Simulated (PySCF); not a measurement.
acetate (C2H3O2), SMILES CC(=O)[O-], charge -1. Atoms are numbered in the order given.

```xyz
7

C     -1.3332    -0.1716     0.0127
C      0.2056     0.0202    -0.0043
O      0.8952    -1.0203    -0.0902
O      0.5930     1.2080     0.0754
H     -1.7356     0.1989     0.9690
H     -1.6122    -1.2272    -0.1163
H     -1.7917     0.4353    -0.7839
```
Charge -1, spin multiplicity 1.

Geometry: PBE0-D3(BJ)/def2-SVPD.

Two levels are set side by side: PBE/pcJ-1 (PySCF) and PBE0/pcJ-1 (PySCF). One-bond couplings, all four terms, same geometry. Isotopes: 13C, 17O, 1H. Differences are taken from unrounded values.

| quantity | PBE |
|---|---|
| ¹J(C1,C2) (Hz) | 40.1 |
| ¹J(C1,H5) (Hz) | 112.9 |
| ¹J(C1,H6) (Hz) | 118.3 |
| ¹J(C1,H7) (Hz) | 113.8 |

Problem. These are the PBE values. What does PBE0 give? (The exact figures need the calculation; the answer reports its results.)

Solution. 
```tsv
quantity	PBE0	PBE minus PBE0
¹J(C1,C2) (Hz)	45.9	-5.8
¹J(C1,H5) (Hz)	116.7	-3.8
¹J(C1,H6) (Hz)	122.2	-3.9
¹J(C1,H7) (Hz)	117.6	-3.9
```

Rough cost on one machine, each run with all the roots and properties that it gave: PBE0 against PBE about 2 times.
